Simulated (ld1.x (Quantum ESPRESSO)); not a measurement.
**Ni: ultrasoft pseudisation with PBEsol, fully relativistic reference atom.**

* Element: nickel (Ni)
* Generator: ld1.x (Quantum ESPRESSO) 7.5
* Type: ultrasoft
* Functional: PBEsol
* Relativity: fully relativistic
* Frozen core: [Ne]
* Valence charge: 18
* Reference configuration: 3s2 3p6 3d8 4s1 4p0 (charge +1)
* Partial waves: 3s (bound): rcut 1.00, rcutus 1.10 bohr; 4s (bound): rcut 1.00, rcutus 1.10 bohr; 3p (bound): rcut 1.10, rcutus 1.15 bohr; 4p (bound, empty): rcut 1.10, rcutus 1.15 bohr; 3d (bound): rcut 0.70, rcutus 1.00 bohr; 3d channel at -0.85 Ry: rcut 0.70, rcutus 1.00 bohr
* Local potential: all-electron potential smoothed inside 0.90 bohr (lloc = -1)
* Core correction: Bessel-smoothed model core, default radius (core density twice the valence density)
* Augmentation charge: PSQ, inside the norm-conserving radii

Open shells are filled in proportion to 2j + 1 (rel_dist='average').

All-electron outer shells of the reference configuration (PBEsol, scalar-relativistic, ld1.x):

| shell | level (eV) | outermost node (bohr) | outermost maximum (bohr) |
| --- | --- | --- | --- |
| 2p | -853.15 | – | 0.16 |
| 3s | -119.89 | 0.30 | 0.64 |
| 3p | -80.38 | 0.27 | 0.65 |
| 3d | -17.95 | – | 0.63 |
| 4s | -13.18 | 0.92 | 2.13 |
| 4p | -7.53 | 1.00 | 2.67 |

(1) Is the overlap operator S = 1 + Σ q|β⟩⟨β| positive definite (Bessel basis up to 400 Ry)?

(2) Tests: 3s2 3p6 3d8 4s2 4p0; 3s2 3p6 3d8 4s0 4p0; 3s2 3p6 3d7 4s0 4p0; 3s2 3p6 3d7 4s2 4p0; 3s2 3p6 3d8 4s0 4p1; 3s2 3p6 3d8 4s0 4p2; 3s2 3p6 3d8.5 4s1.5 4p0. Which has the largest error in its energy relative to the reference configuration, and how large is it?

Results:

(1) No: its lowest eigenvalue is -0.315, in the p1/2 channel, so the generalised eigenproblem breaks down once the basis is large enough.

(2) 3s2 3p6 3d7 4s0 4p0, with -8.8 meV (all-electron minus pseudo) on +54.70 eV.

The ghost test of this file was not conclusive. Its overlap operator is not positive definite in a basis up to 400 Ry (lowest eigenvalue p1/2 -0.31, p3/2 -0.23), so the file is unfit for use: the generalised eigenproblem breaks down once the basis is large enough, and its test numbers describe a broken file.

The calculation behind this took 2.8 s on one thread (processor not recorded).
